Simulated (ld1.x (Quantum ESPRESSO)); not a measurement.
## Scattering properties, PAW potential for Lu

* Element: Lu
* Generator: ld1.x (Quantum ESPRESSO) 7.5
* Type: PAW
* Functional: LDA (PZ)
* Relativity: scalar-relativistic
* Frozen core: [Kr] 4d10
* Valence charge: 25
* Reference configuration: 4f14 5s2 5p6 5d1.5 6s1.5 6p0
* Partial waves: 5s (bound): rcut 1.50, rcutus 1.75 bohr; 6s (bound): rcut 1.50, rcutus 1.75 bohr; 5p (bound): rcut 1.85, rcutus 2.15 bohr; 6p (bound, empty): rcut 1.85, rcutus 2.15 bohr; 5d (bound): rcut 2.10, rcutus 2.20 bohr; 5d channel at 4.75 Ry: rcut 2.10, rcutus 2.20 bohr; 4f (bound): rcut 0.65, rcutus 0.90 bohr; 4f channel at 1.8 Ry: rcut 0.65, rcutus 0.90 bohr
* Local potential: all-electron potential smoothed inside 1.20 bohr (lloc = -2)
* Core correction: a·sin(br)/r model core inside 0.50 bohr
* Augmentation charge: BESSEL, radius 0.65 bohr

The phase is arctan(r·u′/u) with u = r·R(r), unwrapped; energies in Ry, scanned from -6 to 5 Ry. A pole is an energy at which the radial function vanishes at the test radius. The pseudo phase is shifted by a multiple of π to meet the all-electron one at the reference energy, and phase errors are pseudo minus all-electron; the curves can meet again beyond the range given. Levels narrower than the energy grid can be missing from the lists of poles.

For each channel, where are the poles, and over which energies does the pseudopotential scatter like the atom?

```csv
channel,radius (bohr),reference energy (Ry),"poles, all-electron","poles, pseudo",unbroken range about the reference energy with phases within 0.05 rad,phase error 1 Ry above the reference energy (rad)
s,2.41,-0.34,"-4.34, 4.33","-4.34, 3.46",-4.5 to -0.3,-0.097
p,2.41,-0.10,-1.96,-1.96,the whole range,+0.001
d,2.41,-0.12,1.27,1.26,the whole range,-0.001
f,2.41,-0.68,-0.64,-0.64,above -0.7,+0.000
```

The ghost test of this file was not conclusive. Its overlap operator is not positive definite in a basis up to 400 Ry (lowest eigenvalue s -0.38, p -0.04), so the file is unfit for use: the generalised eigenproblem breaks down once the basis is large enough, and its test numbers describe a broken file.

Phases in the s channel:

| E (Ry) | all-electron | pseudo |
| --- | --- | --- |
| -6.00 | 1.361 | 1.362 |
| -5.48 | 1.334 | 1.335 |
| -4.96 | 1.260 | 1.262 |
| -4.44 | -1.399 | -1.391 |
| -3.92 | -1.725 | -1.723 |
| -3.40 | -1.777 | -1.775 |
| -2.88 | -1.814 | -1.812 |
| -2.36 | -1.853 | -1.850 |
| -1.84 | -1.904 | -1.900 |
| -1.32 | -1.977 | -1.972 |
| -0.80 | -2.098 | -2.093 |
| -0.28 | -2.334 | -2.331 |
| 0.24 | -2.875 | -2.925 |
| 0.76 | -3.715 | -3.812 |
| 1.28 | -4.203 | -4.274 |
| 1.80 | -4.417 | -4.473 |
| 2.32 | -4.530 | -4.580 |
| 2.84 | -4.600 | -4.650 |
| 3.36 | -4.649 | -4.703 |
| 3.88 | -4.686 | -4.750 |
| 4.40 | -4.716 | -4.798 |
| 4.92 | -4.743 | -4.860 |

Run time: the calculation behind this needed 2.9 s of wall time on one thread (processor not recorded).
